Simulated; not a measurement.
Reactions of C7H9N, SMILES `NCc1ccccc1`.

Calculated with an electronic-structure code (gas phase, PBE0-D4/def2-TZVP geometries, no zero-point term in ΔE). CCSD(T)/CBS is the MP2 limit (def2-TZVPP, def2-QZVPP) plus CCSD(T) − MP2 in def2-TZVPP, frozen cores. This one scheme is used for every species, atoms too. For atomizations the MP2-based limit and the directly extrapolated one differ by several kJ/mol either way, and by 10 to 25 for some Ge, Se and Sn compounds, so smaller differences from it don't rank the levels. DFT in def2-TZVPP. Open shells (•) are unrestricted, without spin–orbit coupling. Spin–orbit coupling would lower the free atoms: a little for C. def2 core potentials past Kr. For Br, Se, Te outer-core shells are correlated without core-valence functions, so the limit isn't a true one: a few kJ/mol of doubt a bond, and 10 to 20 or more in all where bonds break to atoms. Scalar relativity is left out up to krypton. Each species was taken in one conformer, which may not be the lowest.

```
                                        reaction  PBE-D4 (kcal/mol)  ωB97X-V (kcal/mol)  HF/CBS(def2) (kcal/mol)  CCSD/CBS(def2) (kcal/mol)  CCSD(T)/CBS(def2) (kcal/mol)
`NCc1ccccc1` + `C[SeH]` → `C[Se]CN` + `c1ccccc1`               -1.3                 0.5                      0.9                        0.1                          -0.1
                     `NCc1ccccc1` → `Cc1cccnc1C`               -5.3                -5.3                     -3.5                       -2.9                          -3.4
                     `NCc1ccccc1` → `Cc1ccccc1N`               -9.9                -8.1                     -5.6                       -7.0                          -7.3
                 `NCc1ccccc1` → 7 C• + 9 H• + N•             1894.6              1832.1                   1341.6                     1793.3                        1826.0
      `NCc1ccccc1` + HBr → `Brc1ccccc1` + CH₃NH₂                5.3                 6.3                      6.5                        6.5                           6.3
         `NCc1ccccc1` + H₂S → `SCc1ccccc1` + NH₃               -6.4                -5.4                     -3.9                       -6.1                          -6.6
 `NCc1ccccc1` + `FBF` → `FB(F)c1ccccc1` + CH₃NH₂              -11.5               -11.5                    -13.5                      -11.7                         -11.2
                     `NCc1ccccc1` → `Cc1ccncc1C`               -4.6                -4.5                     -2.8                       -2.1                          -2.7
    `NCc1ccccc1` + H₂Te → `NC[TeH]` + `c1ccccc1`                2.6                 3.8                      2.8                        2.1                           2.1
                   `NCc1ccccc1` → `Cc1cccc(C)n1`               -6.4                -6.6                     -6.2                       -4.1                          -4.5
```

Largest T1 diagnostic: 0.013, for `FBF`.

Wall-clock times of runs on species here (2 to 17 atoms): PBE0-D4/def2-TZVPP single point (18 runs), 0.25 to 6 s each on 2 to 4 threads, plus one NVIDIA H100 GPU for 8 of the runs; PBE-D4/def2-TZVPP single point (18 runs), 0.2 to 8 s each on 2 to 4 threads, plus one NVIDIA H100 GPU for 8 of the runs; CCSD(T)/def2-QZVPP single point (5 runs), 3 to 46 s each on 2 threads; MP2/def2-QZVPP single point (13 runs), 4.9 to 39 s each on 2 to 4 threads, plus one NVIDIA H100 GPU for 8 of the runs; CCSD(T)/def2-TZVPP single point (18 runs), 0.3 s to 3.4 min each on 2 to 4 threads, plus one NVIDIA H100 GPU for 8 of the runs; PBE0-D4/def2-TZVP vibrational analysis (11 runs), 1.5 s to 2.5 min each on 2 threads, plus one NVIDIA H100 GPU for 3 of the runs. They ran on various AMD EPYC and Arm Neoverse processors (where recorded). Some hosts and some GPUs were shared, and the program was a development build.
